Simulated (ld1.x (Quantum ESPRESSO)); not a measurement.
**Debugging a pseudopotential input (Np (Z = 93), ld1.x (Quantum ESPRESSO) 7.5)**

Command:

```bash
ld1.x < Np.in > Np.out
```

Input:

```
&input
   title='Np', zed=93., rel=1, dft='PBE', iswitch=3,
   config='[Rn] 5f4 6d1.5 7s1.5 7p0',
   nld=4, rlderiv=5.20, eminld=-6.0, emaxld=5.0, deld=0.02
 /
 &inputp
   pseudotype=3, tm=.true., lloc=-2, rcloc=1.00,
   nlcc=.false.,
   file_pseudopw='Np.UPF', file_wfcaegen='ae.wfc', file_wfcncgen='nc.wfc', file_beta='beta', file_chi='chi', file_wfcusgen='us.wfc'
 /
8
6S  1  0   2.00   0.00  2.05  2.25  0.0
7S  2  0   1.50   0.00  2.05  2.25  0.0
8P  2  1   6.00   0.00  2.30  3.10  0.0
7P  3  1   0.00   0.00  2.30  3.10  0.0
6D  3  2   1.50   0.00  3.55  4.80  0.0
6D  3  2   0.00   3.75  3.55  4.80  0.0
5F  4  3   4.00   0.00  0.95  1.10  0.0
5F  4  3   0.00   1.75  0.95  1.10  0.0
 &test
   configts(1)='5f4 6s2 6p6 6d1.5 7s1.5 7p0'
 /
```

Output:

```
Program LD1 v.7.5

 %%%%%%%%%%%%%%%%%%%%%%%%%%%%%%%%%%%%%%%%%%%%%%%%%%%%%%%%%%%%%%%%%%%%%%%%%%%%%%
     Error in routine ld1_setup (3):
     no all electron for this ps
 %%%%%%%%%%%%%%%%%%%%%%%%%%%%%%%%%%%%%%%%%%%%%%%%%%%%%%%%%%%%%%%%%%%%%%%%%%%%%%

     stopping ...
```

Problem. This input was made by a single change from one that runs to its end. What was changed?

Solution. The change: label 6P replaced by a shell that config does not hold. The program refuses the input: "ld1_setup: no all electron for this ps".
